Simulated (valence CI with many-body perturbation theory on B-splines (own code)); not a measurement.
# Sg XCII: E2, M1 decay

Level of theory: relativistic CI+MBPT: five valence electrons over a frozen Dirac-Fock core [Ne], radial functions for each j: 9 s, 9 p, 8 d, 6 f, 3 g, 1 h, with the one-electron correlation potential Σ1, the two-electron term Σ2, the three-electron term Σ3, Breit, model QED; selected CI, second order for the rest (own B-spline code, finite nucleus).

The last digits are not significant, and no measured levels were compared; by estimate large intervals hold to a few tenths of a per cent, small ones and those within an open d or f shell to about a per cent. Among the levels kept, up to 630 cm⁻¹ of a level comes from second order outside the variational space, and about a tenth of that is noise between levels of different J, which matters for small intervals.

Lines 1 to 22 of 22 in falling wavelength, among levels below 28114 × 10³ cm⁻¹, chosen from the decays that carry over 1 % of a level's rate. Wavelengths and rates use the calculated energies. Electric multipoles are in the length gauge, E1 and E2 with the static RPA response of the core. S is in atomic units (e²a₀⁴ for E2 and M2, e²a₀⁶ for E3), for M1 in squared Bohr magnetons. Weak lines are less certain than strong ones. Lines between different terms over intervals too small for the method are left out, as are lines whose strength nearly cancels.

Levels are named by their leading jj configuration (3d3/2^4 stands for four electrons in 3d with j = 3/2), which in mixed levels can hold well under half, so a name can repeat and another be missing. Letters in brackets count levels of one name in rising energy.

| λ vac (nm) | Upper | Lower | Type | A (s⁻¹) | S (a.u.) |
| --- | --- | --- | --- | --- | --- |
| 2.914 | (3s^2 3p1/2 3p3/2 3d5/2) J=9/2 | (3s^2 3p1/2 3p3/2 3d3/2) J=7/2 | M1 | 4.30e+08 | 3.94e+00 |
| 0.5807 | (3s^2 3p1/2 3p3/2 3d5/2) J=7/2 [a] | (3s^2 3p1/2^2 3d5/2) J=5/2 | M1 | 4.88e+10 | 2.84e+00 |
| 0.5807 | (3s^2 3p1/2 3p3/2 3d5/2) J=7/2 [a] | (3s^2 3p1/2^2 3d5/2) J=5/2 | E2 | 6.88e+08 | 3.25e-05 |
| 0.5759 | (3s^2 3p1/2 3p3/2 3d5/2) J=9/2 | (3s^2 3p1/2^2 3d5/2) J=5/2 | E2 | 5.25e+09 | 2.97e-04 |
| 0.5749 | (3s^2 3p1/2 3p3/2 3d3/2) J=5/2 [a] | (3s^2 3p1/2^2 3d3/2) J=3/2 | M1 | 2.76e+10 | 1.17e+00 |
| 0.5749 | (3s^2 3p1/2 3p3/2 3d3/2) J=5/2 [a] | (3s^2 3p1/2^2 3d3/2) J=3/2 | E2 | 2.53e+09 | 8.53e-05 |
| 0.5747 | (3s^2 3p1/2 3p3/2 3d5/2) J=3/2 [a] | (3s^2 3p1/2^2 3d5/2) J=5/2 | M1 | 2.92e+10 | 8.22e-01 |
| 0.5733 | (3s^2 3p1/2 3p3/2 3d5/2) J=5/2 [a] | (3s^2 3p1/2^2 3d5/2) J=5/2 | M1 | 3.12e+10 | 1.31e+00 |
| 0.5728 | (3s^2 3p1/2 3p3/2^2) J=3/2 | (3s^2 3p1/2^2 3p3/2) J=3/2 | M1 | 8.36e+10 | 2.33e+00 |
| 0.5728 | (3s^2 3p1/2 3p3/2^2) J=3/2 | (3s^2 3p1/2^2 3p3/2) J=3/2 | E2 | 2.82e+09 | 6.21e-05 |
| 0.5704 | (3s^2 3p1/2 3p3/2 3d3/2) J=7/2 | (3s^2 3p1/2^2 3d3/2) J=3/2 | E2 | 5.93e+09 | 2.56e-04 |
| 0.5686 | (3s^2 3p1/2 3p3/2^2) J=5/2 | (3s^2 3p1/2^2 3p3/2) J=3/2 | M1 | 1.40e+10 | 5.71e-01 |
| 0.5686 | (3s^2 3p1/2 3p3/2^2) J=5/2 | (3s^2 3p1/2^2 3p3/2) J=3/2 | E2 | 1.00e+10 | 3.19e-04 |
| 0.5620 | (3s^2 3p1/2 3p3/2^2) J=1/2 | (3s^2 3p1/2^2 3p3/2) J=3/2 | M1 | 4.33e+10 | 5.70e-01 |
| 0.5620 | (3s^2 3p1/2 3p3/2^2) J=1/2 | (3s^2 3p1/2^2 3p3/2) J=3/2 | E2 | 7.50e+09 | 7.51e-05 |
| 0.5617 | (3s^2 3p1/2 3p3/2 3d5/2) J=3/2 [b] | (3s^2 3p1/2^2 3d5/2) J=5/2 | M1 | 2.70e+10 | 7.10e-01 |
| 0.4356 | (3s 3p1/2^2 3p3/2 3d3/2) J=5/2 [a] | (3s^2 3p1/2^2 3p3/2) J=3/2 | E2 | 1.02e+10 | 8.59e-05 |
| 0.4338 | (3s 3p1/2^2 3d3/2^2) J=3/2 | (3s^2 3p1/2^2 3d3/2) J=3/2 | E2 | 8.94e+09 | 4.91e-05 |
| 0.4329 | (3s 3p1/2^2 3p3/2 3d3/2) J=7/2 | (3s^2 3p1/2^2 3p3/2) J=3/2 | E2 | 1.66e+10 | 1.80e-04 |
| 0.4313 | (3s 3p1/2^2 3d3/2^2) J=5/2 | (3s^2 3p1/2^2 3d3/2) J=3/2 | E2 | 3.39e+10 | 2.71e-04 |
| 0.4260 | (3s 3p1/2^2 3d3/2^2) J=1/2 | (3s^2 3p1/2^2 3d3/2) J=3/2 | E2 | 2.52e+10 | 6.30e-05 |
| 0.3702 | (3s 3p1/2^2 3p3/2 3d5/2) J=1/2 | (3s^2 3p1/2^2 3p3/2) J=3/2 | E2 | 5.48e+10 | 6.81e-05 |

Timing: the run behind this took 2.8 min of wall time on one thread of Arm Neoverse V1. The host was shared, so the time is rough.
